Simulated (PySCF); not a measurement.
Sn, triplet (all electrons, no relativity).

PySCF was given this input:
```python
from pyscf import gto, scf, dft

mol = gto.M(
    atom='''
Sn    0.00000000    0.00000000    0.00000000
''',
    basis='3-21g',
    spin=2,
    verbose=4,
)

mf = dft.UKS(mol)
mf.xc = 'm062x'
mf.kernel()
mf.analyze()
```

Task: Give the <S^2> at the level M062X/3-21G (PySCF).

Result: 2.001

Task: What is the computed total energy (M062X/3-21G)?

Result: -5999.1014 Eh

These values belong to the state on which the SCF converged, which isn't shown to be the lowest.
